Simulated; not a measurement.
A set of 12 reactions (isomerisation), with CCSD(T)/CBS values in kJ/mol:

```tsv
reaction	ΔE
`CN[SiH2]F` → `FCN[SiH3]`	207.3
`CO[Si]1(F)CO1` → `O[Si@@H](F)[C@@H]1CO1`	33.6
`[SiH3]C1=CN1` → `N=C1C[SiH2]1`	-121.2
`CO[Si]1(F)CO1` → `C=C(F)[SiH](O)O`	22.3
`BOCC` → `CCBO`	-74.7
`N#C[SiH](F)Cl` → `FC1=N[SiH]1Cl`	313.8
`[BH3-][O+]=C(C)C` → `CB(C)CO`	-66.6
`FC1[BH][Al]([F])[SiH2]1` → `FB1C[Si]1(F)[AlH2]`	-102.0
`B[SiH](F)OC` → `FCOB[SiH3]`	147.4
`O[SiH2]O[SiH]1C=C1` → `O[Si]1([SiH3])C=CO1`	104.0
`NCC[CH2][AlH2]` → `CC(C)[NH][AlH2]`	-127.2
`OC([SiH3])([SiH3])S` → `[SiH3]OCS[SiH3]`	-155.4
```

Program: an electronic-structure code. Geometries: PBE0-D4/def2-TZVP. ΔE: electronic, gas phase. CCSD(T)/CBS is the MP2 limit (def2-TZVPP, def2-QZVPP) plus CCSD(T) − MP2 in def2-TZVPP, frozen cores. Functionals use def2-TZVPP. B3LYP here is the variant with VWN-RPA as its local correlation; programs differ in this. One conformer a species, not always the lowest.

**Question.** Give the mean, mean absolute and largest difference (level minus CCSD(T)/CBS, kJ/mol) for: PBE-D4, r2SCAN-D4, PBE0-D4, B3LYP-D4, ωB97X-V, ωB97M-V, PBE, r2SCAN, PBE0, B3LYP, SCS-MP2/def2-TZVPP, CCSD(T)/def2-TZVPP, HF/def2-QZVPP, CCSD/CBS(def2). (Estimate.)

**Answer.** Computed: 
```
             level   mean  mean absolute  largest
            PBE-D4  -10.6           17.7    -55.1
         r2SCAN-D4   -5.9            9.5    -33.8
           PBE0-D4   -8.9           12.6    -44.5
          B3LYP-D4   -3.6            7.4    -15.3
           ωB97X-V   -4.1            8.3    -24.7
           ωB97M-V   -3.4            5.3    -20.4
               PBE  -10.7           17.0    -55.0
            r2SCAN   -5.9            9.5    -33.9
              PBE0   -9.0           12.0    -44.4
             B3LYP   -3.7            7.5    -15.1
SCS-MP2/def2-TZVPP    2.8            6.0     18.4
CCSD(T)/def2-TZVPP   -1.1            3.1     -8.6
     HF/def2-QZVPP    3.2           13.0    -39.8
    CCSD/CBS(def2)    0.9            3.1      6.7
```

The largest T1 diagnostic in the set is 0.015, for `FC1[BH][Al]([F])[SiH2]1` (customary mark 0.02).

CCSD(T)/CBS is a level of theory with its own doubt, and the functionals carry their triple-zeta basis error, so these figures describe this set and don't rank the functionals.

Wall-clock times of runs on species here (6 to 15 atoms): PBE-D4/def2-TZVPP single point (23 runs), 1.7 to 12 s each on 2 to 4 threads; B3LYP-D4/def2-TZVPP single point (23 runs), 2.6 to 17 s each on 2 to 4 threads; B97M-V/def2-TZVPP single point (14 runs), 5 to 25 s each on 2 to 4 threads; wB97M-V/def2-TZVPP single point (23 runs), 6.5 to 37 s each on 2 to 4 threads; PBE0-D4/def2-TZVP relaxation (23 runs), 19 s to 2.1 min each on 2 to 4 threads; CCSD(T)/def2-TZVPP single point (23 runs), 12 s to 18 min each on 2 to 4 threads, plus one NVIDIA H100 GPU for one of the runs. They ran on various AMD EPYC, Arm Neoverse and Intel Xeon processors (where recorded). Some hosts and some GPUs were shared, and the program was a development build.
